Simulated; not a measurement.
Results of a calculation; reference values are marked as such.
Th89+, 1 electrons, occupied as 1s1. Level of theory: scalar-relativistic Kohn-Sham, LDA (Slater exchange, VWN5 correlation), spin-polarised, spherical densities, finite nucleus; open shells are filled with parallel spins first (spin-orbit coupling, left out, can overturn this in heavy ions); Fermi nuclear charge, rms radius 5.7848 fm (a radial shooting solver on a logarithmic mesh with Libxc functionals).

Normalised radial functions P(r) = r R(r), r in bohr:

```
   r/bohr * 1s up, o 2s up, + 2p up (the largest magnitude, 7.43, reaches the edge; | marks zero, & curves that meet)
 0.001547                             +     o       *
 0.002031                             +     o         *
 0.002688                             |+     o           *
 0.003556                             |+      o             *
 0.004705                             | +      o              *
 0.006225                             |  +     o                *
 0.008171                             |   +   o                  *
  0.01081                             |     &                   *
  0.01431                             |  o    +               *
  0.01893                           o |         +        *
  0.02504                     o       |            +*
  0.03314                o            |       *      +
  0.04349             o               |   *           +
  0.05755              o              |*            +
  0.07614                  o          *         +
   0.1007                       o     *    +
   0.1333                           o * +
    0.175                            o*+
```

1s up: eigenvalue -124711 eV, 0 radial nodes, <r> = 0.0140 bohr, 90 % of the charge inside 0.0258 bohr. 2s up (empty): eigenvalue -31954 eV, 1 radial node at r = 0.0171 bohr, <r> = 0.0563 bohr, 90 % of the charge inside 0.0874 bohr. 2p up (empty): eigenvalue -28864 eV, 0 radial nodes, <r> = 0.0512 bohr, 90 % of the charge inside 0.0831 bohr.

Time and hardware: the calculation behind this needed 0.03 s of wall time on one thread (processor not recorded).
